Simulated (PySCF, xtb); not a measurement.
Ge(H)2(vinyl)(OH) (C2H6GeO), SMILES [OH][GeH2][CH]=C. The values are those of a single conformer.

Harmonic wavenumbers (cm⁻¹) from GFN2-xTB (xtb) at its own minimum, in rising order: 43, 157, 204, 246, 437, 503, 546, 576, 617, 708, 789, 818, 918, 992, 1026, 1252, 1404, 1660, 1878, 2027, 3003, 3064, 3091, 3652.

Question: What does PBE0-D3(BJ)/def2-SVP (PySCF) give at its own minimum? (An estimate is asked for; the answer gives what the named calculation found.)

Answer: 64, 142, 193, 257, 482, 542, 613, 703, 709, 818, 858, 912, 993, 1005, 1036, 1268, 1416, 1686, 2129, 2186, 3136, 3165, 3232, 3912. Paired by order, the mean absolute difference is 79 cm⁻¹ and the zero-point energies are 42.3 and 45.0 kcal/mol.
